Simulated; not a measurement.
`C=[CH][SnH2][CH3]` → `C=C[CH2][SnH3]`  (isomerisation)

Calculated with an electronic-structure code (gas phase, PBE0-D4/def2-TZVP geometries, no zero-point term in ΔE). CCSD(T)/CBS is the MP2 limit (def2-TZVPP, def2-QZVPP) plus CCSD(T) − MP2 in def2-TZVPP, frozen cores. Functionals use def2-TZVPP. B3LYP here is the variant with VWN-RPA as its local correlation; programs differ in this. HSE06 is defined as in plane-wave codes. Elements past krypton have def2 core potentials. For Sn outer-core shells are correlated without core-valence functions, which leaves a few kJ/mol of doubt a bond. Each species was taken in one conformer, which may not be the lowest.

`C=[CH][SnH2][CH3]`:

Z-matrix (Å, degrees):
```
Sn
C 1 2.129
C 1 2.139 2 108.1
H 1 1.713 2 109.8 3 120.7
H 1 1.713 2 109.8 3 -120.7
C 2 1.328 1 122.4 3 -0.4
H 2 1.088 1 119.0 3 179.7
H 3 1.090 1 110.1 2 60.1
H 3 1.090 1 110.0 2 180.0
H 3 1.090 1 110.1 2 -60.1
H 6 1.087 2 122.3 1 0.0
H 6 1.088 2 122.0 1 -180.0
```

`C=C[CH2][SnH3]`:

Cartesian coordinates in Å:
```
C 0.356 -2.073 0.032
C 0.404 -0.920 -0.628
C 0.808 0.385 -0.056
Sn -0.933 1.618 0.314
H 0.646 -2.142 1.076
H 0.025 -2.984 -0.451
H 0.098 -0.908 -1.673
H 1.450 0.948 -0.737
H 1.330 0.269 0.896
H -1.869 0.887 1.540
H -1.857 1.732 -1.119
H -0.459 3.187 0.806
```

**Question.** Is it downhill or uphill in electronic energy at CCSD(T)/CBS, and by how much? (Estimate.)

**Answer.** The calculation gave: Uphill: ΔE = +18.8 kJ/mol.

**Question.** What do these levels give: revPBE-D4, B3LYP, r2SCANh, HSE06, CAM-B3LYP, RPA@PBE/def2-TZVPP? (Estimate.)

**Answer.** The program gave: revPBE-D4 5.8, B3LYP 9.8, r2SCANh 8.6, HSE06 7.3, CAM-B3LYP 8.9, RPA@PBE/def2-TZVPP 16.5 kJ/mol.

Largest T1 diagnostic among the species: 0.012.

In def2-TZVPP, CCSD(T) changes the Hartree–Fock value by +4.9 kJ/mol (the triples alone add +0.6 kJ/mol) and MP2 changes it by +6.1 kJ/mol. Leaving LDA and LC-ωPBE aside and taking each functional with its dispersion term where it has one, the values, not all of them listed here, spread over 10.7 kJ/mol, from B97M-V to B2PLYP. LDA lies −10.3 kJ/mol from PBE without D4.

Wall-clock times of runs on species here (12 atoms): revPBE-D4/def2-TZVPP single point (2 runs), 1.4 s each; LC-wPBE/def2-TZVPP single point, 2 s; PBE0-D4/def2-TZVPP single point (2 runs), 2 s each; PBE0-D4/def2-TZVP relaxation (2 runs), 13 to 16 s each; MP2/def2-QZVPP single point (2 runs), 16 to 17 s each; PBE0-D4/def2-TZVP vibrational analysis (2 runs), 1.9 to 13 min each. They ran on 4 threads of Intel Xeon Platinum 8581C (where recorded). Some hosts were shared, and the program was a development build.
